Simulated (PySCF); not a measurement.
Isomers of C6H12P2, mass 146.041 u with the commonest isotopes. Method used: PBE0/pcSseg-1 in PySCF (dipole) on a GFN2-xTB geometry, gas phase. One conformer each, none proved a minimum here; rigid rotors.

Question: Order these by rotational constant C, smallest first.
A. `[CH3:1][C:2]#[C:3][P:4]([CH2:5][CH3:6])[CH2:7][PH2:8]` with C3–P4–C5–C6 72°, C3–P4–C7–P8 -76°, P4–C7–P8–H -45° and 47°
B. `[PH2:1][CH2:2][PH:3][C:4]1=[CH:5][CH2:6][CH2:7][CH2:8]1` with H–P1–C2–P3 -44° and 48°, P1–C2–P3–C4 -168°, C2–P3–C4–C5 114°, C4–C5–C6–C7 13°, C5–C6–C7–C8 -21°, C6–C7–C8–C4 21°, P3–C4–C8–C7 172°
C. `[CH3:1][C:2]1=[CH:3][P:4]1[CH2:5][P:6]([CH3:7])[CH3:8]` with C3–P4–C5–P6 31°, P4–C5–P6–C7 171°
D. `[CH2:1]=[CH:2]/[C:3]([CH3:4])=[P:5]/[P:6]([CH3:7])[CH3:8]` with C1–C2–C3–C4 -2°, C3–P5–P6–C7 90°

Answer: B (566.1 MHz), A (612.7 MHz), D (669.6 MHz), C (765.2 MHz).

Question: Order these by dipole moment, smallest first.
A. `[CH3:1][C:2]#[C:3][P:4]([CH2:5][CH3:6])[CH2:7][PH2:8]` with C3–P4–C5–C6 72°, C3–P4–C7–P8 -76°, P4–C7–P8–H -45° and 47°
B. `[CH2:1]=[CH:2]/[C:3]([CH3:4])=[P:5]/[P:6]([CH3:7])[CH3:8]` with C1–C2–C3–C4 -2°, C3–P5–P6–C7 90°
C. `[PH2:1][CH2:2][PH:3][C:4]1=[CH:5][CH2:6][CH2:7][CH2:8]1` with H–P1–C2–P3 -44° and 48°, P1–C2–P3–C4 -168°, C2–P3–C4–C5 114°, C4–C5–C6–C7 13°, C5–C6–C7–C8 -21°, C6–C7–C8–C4 21°, P3–C4–C8–C7 172°

Answer: B (1.14 D), C (1.76 D), A (2.11 D).

Question: Order these by rotational constant A, smallest first.
A. `[CH3:1][C:2]1=[CH:3][P:4]1[CH2:5][P:6]([CH3:7])[CH3:8]` with C3–P4–C5–P6 31°, P4–C5–P6–C7 171°
B. `[CH2:1]=[CH:2]/[C:3]([CH3:4])=[P:5]/[P:6]([CH3:7])[CH3:8]` with C1–C2–C3–C4 -2°, C3–P5–P6–C7 90°
C. `[PH2:1][CH2:2][PH:3][C:4]1=[CH:5][CH2:6][CH2:7][CH2:8]1` with H–P1–C2–P3 -44° and 48°, P1–C2–P3–C4 -168°, C2–P3–C4–C5 114°, C4–C5–C6–C7 13°, C5–C6–C7–C8 -21°, C6–C7–C8–C4 21°, P3–C4–C8–C7 172°
D. `[CH3:1][C:2]#[C:3][P:4]([CH2:5][CH3:6])[CH2:7][PH2:8]` with C3–P4–C5–C6 72°, C3–P4–C7–P8 -76°, P4–C7–P8–H -45° and 47°

Answer: D (1320 MHz), A (2619 MHz), B (3215 MHz), C (3893 MHz).

| SMILES | point group | Ia (u·Å²) | Ib (u·Å²) | Ic (u·Å²) | κ | μa (D) | μb (D) | μc (D) |
| --- | --- | --- | --- | --- | --- | --- | --- | --- |
| PCPC1=CCCC1 | C1 | 129.80 | 856.00 | 892.81 | -0.99 | 1.67 | 0.04 | 0.56 |
| C=C/C(C)=P/P(C)C | C1 | 157.17 | 686.66 | 754.77 | -0.95 | 0.06 | 0.97 | 0.59 |
| CC#CP(CC)CP | C1 | 382.78 | 501.14 | 824.79 | 0.12 | 1.76 | 0.64 | 0.98 |
| CC1=CP1CP(C)C | C1 | 193.00 | 608.98 | 660.42 | -0.93 | 0.17 | 1.19 | 0.02 |

Timing: 4 timed runs behind this (PBE0/pcSseg-1 NMR shielding; inputs of 20 atoms) took 38 s to 2.7 min of wall time each, on one thread of Arm Neoverse V1 (where recorded). Some hosts were shared, so the times are rough.
